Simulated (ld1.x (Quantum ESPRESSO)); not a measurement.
**PBE RRKJ dataset for Fr (Z = 87), scalar-relativistic all-electron reference.**

ld1.x (Quantum ESPRESSO) 7.5 was run on this input:

```
&input
   title='Fr', zed=87., rel=1, dft='PBE', iswitch=3,
   config='[Rn] 6d-2 7s1 7p0',
   nld=3, rlderiv=3.90, eminld=-3.0, emaxld=5.0, deld=0.02
 /
 &inputp
   pseudotype=2, tm=.false., lloc=1,
   nlcc=.false.,
   file_pseudopw='Fr.UPF', file_wfcaegen='ae.wfc', file_wfcncgen='nc.wfc', file_beta='beta', file_chi='chi'
 /
3
7S  1  0   1.00   0.00  3.40  3.40  0.0
6D  3  2  -2.00   0.25  3.60  3.60  0.0
6P  2  1   6.00   0.00  2.30  2.30  0.0
 &test
   configts(1)='6p6 7s1 7p0'
 /
```

Command:

```bash
ld1.x < Fr.in > Fr.out
```

Output (shortened: banner, matrices, multipoles, cross overlaps and the repeated all-electron block are left out):

```
[... start of the log left out ...]

     s(1S/1S) =  1.000000  <r> =   0.0148  <r2> =    0.0003  r(max) =   0.0090
     s(2S/2S) =  1.000000  <r> =   0.0622  <r2> =    0.0046  r(max) =   0.0528
     s(2P/2P) =  1.000000  <r> =   0.0572  <r2> =    0.0040  r(max) =   0.0443
     s(3S/3S) =  1.000000  <r> =   0.1604  <r2> =    0.0295  r(max) =   0.1491
     s(3P/3P) =  1.000000  <r> =   0.1635  <r2> =    0.0310  r(max) =   0.1491
     s(4S/4S) =  1.000000  <r> =   0.3501  <r2> =    0.1382  r(max) =   0.3317
     s(4P/4P) =  1.000000  <r> =   0.3751  <r2> =    0.1597  r(max) =   0.3531
     s(3D/3D) =  1.000000  <r> =   0.1484  <r2> =    0.0258  r(max) =   0.1220
     s(5S/5S) =  1.000000  <r> =   0.7497  <r2> =    0.6284  r(max) =   0.7023
     s(5P/5P) =  1.000000  <r> =   0.8475  <r2> =    0.8070  r(max) =   0.7859
     s(4D/4D) =  1.000000  <r> =   0.3914  <r2> =    0.1764  r(max) =   0.3576
     s(6S/6S) =  1.000000  <r> =   1.7622  <r2> =    3.4830  r(max) =   1.5826
     s(5D/5D) =  1.000000  <r> =   1.0341  <r2> =    1.2213  r(max) =   0.9018
     s(4F/4F) =  1.000000  <r> =   0.3972  <r2> =    0.1863  r(max) =   0.3156
     s(6P/6P) =  1.000000  <r> =   2.2592  <r2> =    5.7989  r(max) =   1.9330
     s(7S/7S) =  1.000000  <r> =   5.5138  <r2> =   34.7146  r(max) =   4.5795
     s(7P/7P) =  1.000000  <r> =   8.5605  <r2> =   84.0923  r(max) =   7.0048

     ------------------------ End of All-electron run ------------------------

     --------------------- Generating NC pseudopotential ---------------------

      Generating local pot.: lloc=1, matching radius rcloc =   2.3000
     Message from routine compute phi:
     negative determinant

      ld=   0.398941 f2ae -0.196903 faenor  0.120985
           0        1288        1287   100.39293952668382

 %%%%%%%%%%%%%%%%%%%%%%%%%%%%%%%%%%%%%%%%%%%%%%%%%%%%%%%%%%%%%%%%%%%%%%%%%%%%%%
     Error in routine compute_chi (1):
     n is too large
 %%%%%%%%%%%%%%%%%%%%%%%%%%%%%%%%%%%%%%%%%%%%%%%%%%%%%%%%%%%%%%%%%%%%%%%%%%%%%%

     stopping ...
```

The run stopped because the Bessel-function wave could not be built (negative determinant in compute_phi), and the routine for χ then failed on it.

The run took about 1.1 s on one core of a shared server CPU.
